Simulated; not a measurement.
`C[SiH2][SiH](C)F` + H–F → `C[SiH2][SiH](F)F` + CH₄ at 600 K and 1 bar (ligand exchange at the Si–C bond).

Computed with an electronic-structure code on PBE0-D4/def2-TZVP structures; ΔE is electronic, products minus reactants. CCSD(T)/CBS adds triple-zeta CCSD(T) − MP2 to the extrapolated MP2 energy (def2 sets, frozen cores). This one scheme is used for every species. Each species was taken in one conformer, which may not be the lowest.

```tsv
species	CCSD(T)/CBS energy (Eh)	H − E (kJ/mol)	S (J/(mol·K))
`C[SiH2][SiH](C)F`	-759.55623	348.1	509.7
H–F	-100.39570	42.3	194.0
`C[SiH2][SiH](F)F`	-819.54558	249.3	474.5
CH₄	-40.46206	140.4	215.7
```

H − E and S are ideal-gas, rigid-rotor, harmonic terms from PBE0-D4/def2-TZVP, for one conformer and one mirror image of each species. 1 Eh = 2625.50 kJ/mol, R = 8.31446 J/(mol·K).

Q: By hand: ΔE, ΔH, ΔS and ΔG.

A: ΔE = (-819.54558) + (-40.46206) − (-759.55623) − (-100.39570) = -0.05571 Eh = -146.3 kJ/mol. Δ(H − E) = 249.3 + 140.4 − 348.1 − 42.3 = -0.7, so ΔH = -147.0 kJ/mol. ΔS = 474.5 + 215.7 − 509.7 − 194.0 = -13.5 J/(mol·K). ΔG = -147.0 − 600 × (-13.5)/1000 = -138.9 kJ/mol.

Q: By hand: the equilibrium constant, and the temperature at which ΔG would vanish if ΔH and ΔS stayed fixed.

A: log₁₀ K = −ΔG/(RT ln 10) = 12.1. ΔG = 0 at ΔH/ΔS = 10889 K, far beyond where these terms or the molecules hold.

The number of gas molecules stays the same, so ΔS is small and ΔH decides. A doubt of 5 kJ/mol in ΔE shifts log₁₀ K by 0.4 here. Other conformers and mirror images would add mixing entropy, several J/(mol·K) or more a flexible species. Modes under 60 cm⁻¹, often nearly free rotors, make the harmonic entropy too high. These are equilibria of isolated gas molecules and say nothing of rates. Largest T1 diagnostic: 0.012 (customary marks: 0.02 for closed shells, 0.045 for open ones).

Wall-clock times of runs on species here (2 to 14 atoms): PBE0-D4/def2-TZVP relaxation (4 runs), 0.76 to 13 s each; PBE0-D4/def2-TZVP vibrational analysis (4 runs), 1.2 s to 1.8 min each. They ran on 2 to 4 threads of AMD EPYC 9R45 (where recorded). Some hosts were shared, and the program was a development build.
